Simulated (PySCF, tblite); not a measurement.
One entry of a table of gas-phase calculations, keyed by method. Lists by class give the value and the number of equivalent atoms.

```json
{
 "formula": "C6H13F",
 "smiles": "CC(C)C(C)(C)F",
 "charge": 0,
 "multiplicity": 1,
 "geometry_level": "GFN2-xTB",
 "atoms_angstrom": [
  ["C", 1.23, -0.709, -1.039],
  ["C", 0.798, 0.387, -0.068],
  ["C", 1.541, 0.234, 1.259],
  ["C", -0.731, 0.44, 0.134],
  ["C", -1.477, 0.709, -1.171],
  ["C", -1.315, -0.769, 0.855],
  ["F", -0.972, 1.552, 0.956],
  ["H", 0.962, -1.691, -0.657],
  ["H", 0.779, -0.578, -2.018],
  ["H", 2.31, -0.679, -1.158],
  ["H", 1.075, 1.359, -0.495],
  ["H", 1.168, 0.947, 1.989],
  ["H", 2.602, 0.419, 1.109],
  ["H", 1.426, -0.772, 1.657],
  ["H", -1.489, -0.178, -1.795],
  ["H", -2.503, 0.991, -0.945],
  ["H", -1.008, 1.526, -1.715],
  ["H", -1.149, -1.671, 0.276],
  ["H", -0.865, -0.881, 1.837],
  ["H", -2.386, -0.627, 0.986]
 ],
 "electronic_structure_code": "PySCF",
 "results": {
  "GFN2-xTB geometry": {
   "point_group": "C1",
   "rotational_constants_GHz": [3.11, 2.224, 1.852]
  },
  "PBE0/pcSseg-1 ground state and GIAO shieldings, non-relativistic": {
   "dipole_D": 1.8,
   "homo_eV": -8.67,
   "lumo_eV": 1.37,
   "shift_vs_computed_TMS_C_by_class_ppm": [
    [98.9, 1],
    [42.1, 1],
    [25.3, 2],
    [19.4, 2]
   ],
   "shift_vs_computed_TMS_H_by_class_ppm": [
    [1.77, 1],
    [1.29, 6],
    [0.97, 6]
   ],
   "shielding_other_nuclei_by_class_ppm": [
    ["F", 344.7, 1]
   ],
   "charges_hirshfeld_e_by_atom": [-0.12, -0.03, -0.12, 0.11, -0.13, -0.13, -0.11, 0.04, 0.04, 0.04, 0.03, 0.04, 0.04, 0.04, 0.04, 0.04, 0.04, 0.04, 0.04, 0.04]
  },
  "GFN2-xTB harmonic vibrations, gas phase": {
   "strongest_ir_bands_cm-1_km_per_mol_modes": [
    [1140.0, 51.4, 1],
    [1161.8, 51.6, 1],
    [2927.9, 37.3, 1],
    [3035.8, 56.3, 2],
    [3045.3, 91.4, 1],
    [3064.5, 57.8, 1]
   ],
   "zpe_kcal_per_mol": 111.7
  }
 }
}
```

A dipole of 1.80 D is allowed in C1, and pure rotational transitions are dipole-allowed. The zero-point energy, half the sum of the 54 harmonic wavenumbers, equals 39050 cm⁻¹ or 467 kJ/mol. The rotational constants make it an asymmetric top with κ = (2B − A − C)/(A − C) = -0.41, nearer the prolate limit (−1).

 NMR classes are plain means over equivalent atoms (diastereotopic ones count apart unless rotation or inversion swaps them), as if these changed places fast; in this geometry the members of some classes differ.

Shape of the structure used: `[CH3:1][CH:2]([CH3:3])[C:4]([CH3:5])([CH3:6])[F:7]`: C1–C2–C4–C5 -60°.

One conformer stands for the species.

Wall-clock, with 20 atoms in the input: PBE0/pcSseg-1 NMR shielding in PySCF, 41 s, on one thread of Arm Neoverse N1. The hosts were shared with other jobs, which can slow a run.
